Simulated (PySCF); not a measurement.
H$_{2}$O$_{2}$Zn, charge +1, doublet, at a GFN2-xTB geometry (such geometries of metal compounds can be far from the true shape) (a state made from the parent by changing its charge; the spin is typed, not shown lowest); PBE/6-31G*, IEF-PCM(water) (PySCF).

Here is a job for PySCF.
```python
from pyscf import gto, scf, dft, solvent

mol = gto.M(
    atom='''
Zn   -0.00137299    0.18499666    0.02912781
O     1.27424195   -0.18853276   -1.07216993
H     1.94383106    0.34734736   -1.53946051
O    -1.26892933   -0.52728904    0.95946346
H    -1.94514229   -0.17067286    1.56727798
''',
    basis='6-31g*',
    charge=1,
    spin=1,
    verbose=4,
)

mf = dft.UKS(mol)
mf.xc = 'pbe'
mf = mf.PCM()
mf.with_solvent.method = 'IEF-PCM'
mf.with_solvent.eps = 78.3553
mf.with_solvent.vdw_scale = 1.1
mf.kernel()
mf.analyze()
```

Problem. Predict the main parts of the log of this PySCF run.

Solution. 
```
PySCF version 2.14.0

[INPUT] verbose = 4
[INPUT] num. atoms = 5
[INPUT] num. electrons = 47
[INPUT] charge = 1
[INPUT] spin (= nelec alpha-beta = 2S) = 1
[INPUT] symmetry False subgroup None
[INPUT] Mole.unit = angstrom
[INPUT] Symbol           X                Y                Z      unit          X                Y                Z       unit  Magmom
[...]
nuclear repulsion = 180.988363065076
number of shells = 28
number of NR pGTOs = 159
number of NR cGTOs = 66
basis = 6-31g*
ecp = {}

******** <class 'pyscf.solvent._attach_solvent.PCMUKS'> ********
method = PCMUKS
initial guess = minao
damping factor = 0
level_shift factor = 0
DIIS = <class 'pyscf.scf.diis.CDIIS'>
diis_start_cycle = 1
diis_space = 8
diis_damp = 0
SCF conv_tol = 1e-09
SCF conv_tol_grad = None
SCF max_cycles = 50
direct_scf = True
direct_scf_tol = 1e-13
number electrons alpha = 24  beta = 23
XC library pyscf.dft.libxc version 7.1.2
    S. Lehtola, C. Steigemann, M. J. T. Oliveira, and M. A. L. Marques,  SoftwareX 7, 1–5 (2018)
XC functionals = pbe
    J. P. Perdew, K. Burke, and M. Ernzerhof,  Phys. Rev. Lett. 77, 3865 (1996)
    J. P. Perdew, K. Burke, and M. Ernzerhof,  Phys. Rev. Lett. 78, 1396 (1997)
    J. P. Perdew, K. Burke, and M. Ernzerhof,  Phys. Rev. Lett. 77, 3865 (1996)
    J. P. Perdew, K. Burke, and M. Ernzerhof,  Phys. Rev. Lett. 78, 1396 (1997)
radial grids:
    Treutler-Ahlrichs [JCP 102, 346 (1995); DOI:10.1063/1.469408] (M4) radial grids

becke partition: Becke, JCP 88, 2547 (1988); DOI:10.1063/1.454033
pruning grids: <function nwchem_prune>
grids dens level: 3
symmetrized grids: False
atomic radii adjust function: <function treutler_atomic_radii_adjust>
small_rho_cutoff = 0
******** <class 'pyscf.solvent.pcm.PCM'> (In testing) ********

WARN: PCM is an experimental feature. It is still in testing.
Features and APIs may be changed in the future.

lebedev_order = 29 (302 grids per sphere)
eps = 78.3553
frozen = False
Set gradient conv threshold to 3.16228e-05
tot grids = 68424
PCM E_diel = -0.00838819961867338
Solvent Energy = -0.00838819961867338
init E= -1930.07383817414

PCM E_diel = -0.304021577040545
Solvent Energy = -0.304021577040545
cycle= 1 E= -1929.41716460037  delta_E= 0.657  |g|=  1.4  |ddm|=  1.6
PCM E_diel = -0.19258625244105
Solvent Energy = -0.19258625244105
cycle= 2 E= -1926.99591371114  delta_E= 2.42  |g|= 2.97  |ddm|= 2.44
PCM E_diel = -0.168288063299516
Solvent Energy = -0.168288063299516
cycle= 3 E= -1930.03226400835  delta_E= -3.04  |g|= 0.581  |ddm|= 1.85
PCM E_diel = -0.162850171540504
Solvent Energy = -0.162850171540504
cycle= 4 E= -1930.06937802466  delta_E= -0.0371  |g|= 0.323  |ddm|= 0.37
PCM E_diel = -0.176699378795957
Solvent Energy = -0.176699378795957
cycle= 5 E= -1930.10770253056  delta_E= -0.0383  |g|= 0.0862  |ddm|= 0.208
PCM E_diel = -0.192226019129062
Solvent Energy = -0.192226019129062
cycle= 6 E= -1930.05431513586  delta_E= 0.0534  |g|= 0.334  |ddm|= 0.423
PCM E_diel = -0.177689968152626
Solvent Energy = -0.177689968152626
cycle= 7 E= -1930.11123986728  delta_E= -0.0569  |g|= 0.00723  |ddm|= 0.348
PCM E_diel = -0.17754517365983
Solvent Energy = -0.17754517365983
cycle= 8 E= -1930.11125087559  delta_E= -1.1e-05  |g|= 0.00379  |ddm|= 0.00807
PCM E_diel = -0.177454847537798
Solvent Energy = -0.177454847537798
cycle= 9 E= -1930.11125765862  delta_E= -6.78e-06  |g|= 0.000513  |ddm|= 0.00441
PCM E_diel = -0.177460956011
Solvent Energy = -0.177460956011
cycle= 10 E= -1930.11125779088  delta_E= -1.32e-07  |g|= 0.000124  |ddm|= 0.000445
PCM E_diel = -0.177463025300039
Solvent Energy = -0.177463025300039
cycle= 11 E= -1930.11125779782  delta_E= -6.94e-09  |g|= 1.18e-05  |ddm|= 0.000107
PCM E_diel = -0.177463307976774
Solvent Energy = -0.177463307976774
cycle= 12 E= -1930.11125779779  delta_E= 3.41e-11  |g|= 1.49e-05  |ddm|= 1.47e-05
PCM E_diel = -0.177463032985601
Solvent Energy = -0.177463032985601
Extra cycle  E= -1930.11125778263  delta_E= 1.52e-08  |g|= 0.000175  |ddm|= 0.000195
SCF not converged.
SCF energy = -1930.11125778263 after 50 cycles  <S^2> = 0.75354605  2S+1 = 2.0035429
**** SCF Summaries ****
Total Energy =                       -1930.111257782626353
Nuclear Repulsion Energy =             180.988363065076356
One-electron Energy =                -3036.584136325003783
Two-electron Energy =                  925.661978510286417
Two-electron Coulomb Energy =         1013.995948099588190
DFT Exchange-Correlation Energy =      -88.333969589301731
**** MO energy ****
                             alpha | beta                alpha | beta
[...]
To work with the spin densities directly, `use mulliken_meta_spin()` only printing them here.

 ** Mulliken spin pop alpha/beta on meta-lowdin orthogonal AOs **
 ** Mulliken Spin Density (per AO)  **
spin_pop of  0 Zn 1s       -0.00000
spin_pop of  0 Zn 2s       -0.00000
spin_pop of  0 Zn 3s       -0.00000
spin_pop of  0 Zn 4s       -0.01395
spin_pop of  0 Zn 5s       -0.00039
spin_pop of  0 Zn 2px      -0.00000
spin_pop of  0 Zn 2py      -0.00000
spin_pop of  0 Zn 2pz      -0.00000
spin_pop of  0 Zn 3px       0.00000
spin_pop of  0 Zn 3py       0.00000
spin_pop of  0 Zn 3pz       0.00000
spin_pop of  0 Zn 4px      -0.00525
spin_pop of  0 Zn 4py      -0.00202
spin_pop of  0 Zn 4pz      -0.00747
spin_pop of  0 Zn 5px      -0.00020
spin_pop of  0 Zn 5py      -0.00005
spin_pop of  0 Zn 5pz      -0.00012
spin_pop of  0 Zn 3dxy      0.00024
spin_pop of  0 Zn 3dyz      0.00249
spin_pop of  0 Zn 3dz^2     0.07082
spin_pop of  0 Zn 3dxz      0.00576
spin_pop of  0 Zn 3dx2-y2    0.02641
spin_pop of  0 Zn 4dxy     -0.00000
spin_pop of  0 Zn 4dyz      0.00002
spin_pop of  0 Zn 4dz^2     0.00025
spin_pop of  0 Zn 4dxz      0.00002
spin_pop of  0 Zn 4dx2-y2    0.00011
spin_pop of  0 Zn 4f-3      0.00001
spin_pop of  0 Zn 4f-2     -0.00000
spin_pop of  0 Zn 4f-1      0.00001
spin_pop of  0 Zn 4f+0     -0.00000
spin_pop of  0 Zn 4f+1     -0.00001
spin_pop of  0 Zn 4f+2     -0.00000
spin_pop of  0 Zn 4f+3     -0.00000
spin_pop of  1 O 1s       -0.00000
spin_pop of  1 O 2s        0.00617
spin_pop of  1 O 3s       -0.00031
spin_pop of  1 O 2px       0.18519
spin_pop of  1 O 2py       0.01066
spin_pop of  1 O 2pz       0.27200
spin_pop of  1 O 3px      -0.00056
spin_pop of  1 O 3py      -0.00035
spin_pop of  1 O 3pz      -0.00081
spin_pop of  1 O 3dxy      0.00004
spin_pop of  1 O 3dyz      0.00012
spin_pop of  1 O 3dz^2    -0.00001
spin_pop of  1 O 3dxz     -0.00031
spin_pop of  1 O 3dx2-y2    0.00011
spin_pop of  2 H 1s       -0.01022
spin_pop of  2 H 2s       -0.00014
spin_pop of  3 O 1s       -0.00000
spin_pop of  3 O 2s        0.00618
spin_pop of  3 O 3s       -0.00031
spin_pop of  3 O 2px       0.18528
spin_pop of  3 O 2py       0.01071
spin_pop of  3 O 2pz       0.27203
spin_pop of  3 O 3px      -0.00056
spin_pop of  3 O 3py      -0.00038
spin_pop of  3 O 3pz      -0.00078
spin_pop of  3 O 3dxy      0.00005
spin_pop of  3 O 3dyz      0.00004
spin_pop of  3 O 3dz^2     0.00010
spin_pop of  3 O 3dxz     -0.00032
spin_pop of  3 O 3dx2-y2    0.00009
spin_pop of  4 H 1s       -0.01024
spin_pop of  4 H 2s       -0.00014
 ** Mulliken Spin Density (per atom)  **
spin density of  0 Zn =      0.07666
spin density of  1 O =      0.47195
spin density of  2 H =     -0.01036
spin density of  3 O =      0.47212
spin density of  4 H =     -0.01037
 ** Mulliken pop alpha/beta on meta-lowdin orthogonal AOs **
 ** Mulliken pop       alpha | beta **
In total            24.00000 | 23.00000
 ** Mulliken atomic charges   ( Nelec_alpha | Nelec_beta ) **
charge of  0Zn =      1.59690  (    14.23988     14.16322 )
charge of  1O =     -0.67883  (     4.57539      4.10344 )
charge of  2H =      0.38037  (     0.30463      0.31500 )
charge of  3O =     -0.67883  (     4.57548      4.10335 )
charge of  4H =      0.38039  (     0.30462      0.31499 )

WARN: System has nonzero charge 1; the dipole moment is origin-dependent.
Location of origin: [0. 0. 0.]

Dipole moment(X, Y, Z, Debye): -0.02902,  3.91916,  0.61766
```

Convergence was not reached.
